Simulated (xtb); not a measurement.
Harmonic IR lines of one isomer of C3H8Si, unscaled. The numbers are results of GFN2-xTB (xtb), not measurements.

```
wavenumber (cm⁻¹)  relative intensity
-----------------  ------------------
462                                12
482                                18
630                               3.1
780                                12
814                                15
885                                10
1043                              4.0
2309                              100
2330                               25
2919                               12
2973                              7.5
3019                               11
3024                               18
3034                              7.6
```

Say which structure gives these lines.
A) `C=[Si](C)C`
B) `CCC=[SiH2]`
C) `C/C=C\[SiH3]`
D) `C=[SiH]CC`

B, `CCC=[SiH2]`
